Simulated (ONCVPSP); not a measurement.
# Pseudopotential generation for antimony: ONCV, PBE, scalar-relativistic.

Sb (Z = 51), optimised norm-conserving Vanderbilt (ONCV), made with ONCVPSP 4.0.1 (PBE, scalar-relativistic). Core [Kr] 4d10, reference 5s2 5p3. Waves: 5s: rc 1.45 bohr, ncon 4, nbas 7, qcut 4.3 1/bohr, 2 projectors, debl 2.1 Ha; 5p: rc 2.00 bohr, ncon 5, nbas 9, qcut 3.6 1/bohr, 2 projectors, debl 3.5 Ha; d scattering state at 0.34 Ha: rc 1.75 bohr, ncon 4, nbas 7, qcut 5.9 1/bohr, local. Local part: the d channel. Core correction: Teter function fitted to the true core (icmod 2), fcfact 0.3.

All-electron outer shells of the reference configuration (PBE, scalar-relativistic, ld1.x):

```
shell  level (eV)  outermost node (bohr)  outermost maximum (bohr)
   4p     -101.79                   0.39                      0.76
   4d      -33.51                   0.38                      0.84
   5s      -12.83                   0.95                      1.90
   5p       -4.83                   1.04                      2.35
```

(1) Is a potential produced?

Answers

(1) No. ONCVPSP 4.0.1 stopped with "test_data: rc < rc(lloc) for l = 0. Not allowed.": the input breaks a rule of the program: no channel may have a smaller radius than the local channel.

Time and hardware: the ONCVPSP run behind this lasted 0.01 s of wall time on one thread (processor not recorded).
